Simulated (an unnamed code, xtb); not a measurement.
One start relaxed at several levels (xtb for GFN2-xTB, else the unnamed code in def2-TZVP; correlated levels with the program's default frozen cores; the unnamed code runs unrestricted): BClH (intended: SMILES [BH]Cl), bond B1-H3 stretched by 1.4 A.

```xyz
3

B     -0.6705     0.2730     0.1099
Cl    -0.2084     1.2999    -1.1136
H      0.8789    -1.5730     1.0036
```
Charge 0, spin multiplicity 2.

Bonds are judged by distance (1.2 times the sum of covalent radii, 1.32 for bridging hydrogen, 1.5 where pieces are held stiffly; atoms across a flat four-ring of two O, N, S or halogen bridges, and doubly bridged s-block atoms, are not joined).

The multiplicity alone is fixed; the levels may sit in different spatial states.

```json
[
 {"level": "GFN2-xTB", "first stationary point": "minimum", "lowering from it (kcal/mol)": "0.0", "final structure": "same bonds", "point group": "Cs", "B–Cl bonds (Å)": "1.661", "B–H bonds (Å)": "1.170", "lowest mode (cm⁻¹)": "798", "rough cost (core-s, shared machine)": "-"},
 {"level": "HF", "first stationary point": "minimum", "lowering from it (kcal/mol)": "0.0", "final structure": "same bonds", "point group": "Cs", "B–Cl bonds (Å)": "1.729", "B–H bonds (Å)": "1.183", "lowest mode (cm⁻¹)": "862", "rough cost (core-s, shared machine)": "7"},
 {"level": "MP2", "first stationary point": "minimum", "lowering from it (kcal/mol)": "0.0", "final structure": "same bonds", "point group": "Cs", "B–Cl bonds (Å)": "1.715", "B–H bonds (Å)": "1.189", "lowest mode (cm⁻¹)": "861", "rough cost (core-s, shared machine)": "20"},
 {"level": "CCSD(T)", "first stationary point": "minimum", "lowering from it (kcal/mol)": "0.0", "final structure": "same bonds", "point group": "Cs", "B–Cl bonds (Å)": "___", "B–H bonds (Å)": "___", "lowest mode (cm⁻¹)": "___", "rough cost (core-s, shared machine)": "200"}
]
```

Task: Estimate the withheld CCSD(T) entries.

Result: 
- CCSD(T), B–Cl bonds (Å): 1.720
- CCSD(T), B–H bonds (Å): 1.193
- CCSD(T), lowest mode (cm⁻¹): 849

GFN2-xTB: This xTB method has no spin polarisation; the multiplicity only sets the occupations.
HF: At the end point <S²> = 0.75.
MP2: At the end point <S²> of the reference = 0.76.
CCSD(T): At the end point <S²> of the reference = 0.75.
